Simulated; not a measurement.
Reactions of BFH6OSi2 (`FBO[SiH2][SiH3]`).

Calculated with an electronic-structure code (gas phase, PBE0-D4/def2-TZVP geometries, no zero-point term in ΔE). CBS: MP2 limit from def2 TZ/QZ plus the TZ coupled-cluster correction, frozen cores. This one scheme is used for every species. Functionals use def2-TZVPP. B3LYP here is the variant with VWN-RPA as its local correlation; programs differ in this. Elements past krypton have def2 core potentials. For Sn outer-core shells are correlated without core-valence functions, which leaves a few kJ/mol of doubt a bond. Each species was taken in one conformer, which may not be the lowest.

```csv
reaction,B3LYP-D4 (kJ/mol),CCSD(T)/CBS(def2) (kJ/mol)
`FBO[SiH2][SiH3]` + `[AlH]1[SiH2][S]1` → `[SiH3][SiH]1[AlH][S]1` + `FBO[SiH3]`,-14,-17
`FBO[SiH2][SiH3]` + `CB[SiH2]S` → `FB[SiH2]S` + `CBO[SiH2][SiH3]`,24,26
`FBO[SiH2][SiH3]` + `C[SiH](N)Cl` → `N[SiH](Cl)BF` + `CO[SiH2][SiH3]`,283,289
`FBO[SiH2][SiH3]` + `CC=N` → `C/C=N\[SiH3]` + `FBO[SiH3]`,-34,-32
`FBO[SiH2][SiH3]` + `[CH3][Al]([CH3])[CH2]O` → `CBO[SiH2][SiH3]` + `[CH3][Al]([F])[CH2]O`,-45,-46
`FBO[SiH2][SiH3]` + `N[SiH3]` → `FBN[SiH3]` + `O[SiH2][SiH3]`,22,20
`FBO[SiH2][SiH3]` + `COB(O)O` → `OB(O)OC[SiH3]` + `FBO[SiH3]`,32,29
`FBO[SiH2][SiH3]` + `[OH][Al]([OH])[O][SiH3]` → `[OH][Al]([O][SiH3])[O][SiH3]` + `FBO[SiH3]`,-110,-111
`FBO[SiH2][SiH3]` + `CO[SiH2]N` → `COBF` + `N[SiH2]O[SiH2][SiH3]`,-24,-22
`FBO[SiH2][SiH3]` + `N[CH2][SnH3]` → `FBN[CH2][SnH3]` + `O[SiH2][SiH3]`,10,11
```

Largest T1 diagnostic: 0.015, for `[SiH3][SiH]1[AlH][S]1`.

Wall-clock times of runs on species here (6 to 14 atoms): PBE0-D4/def2-TZVPP single point (26 runs), 0.6 to 7.5 s each on 2 to 8 threads, plus one NVIDIA H100 GPU for 2 of the runs; PBE0-D4/def2-TZVP vibrational analysis (20 runs), 15 s to 4.6 min each on 2 to 8 threads, plus one NVIDIA H100 GPU for one of the runs. They ran on various AMD EPYC, Arm Neoverse and Intel Xeon processors (where recorded). Some hosts and some GPUs were shared, and the program was a development build.
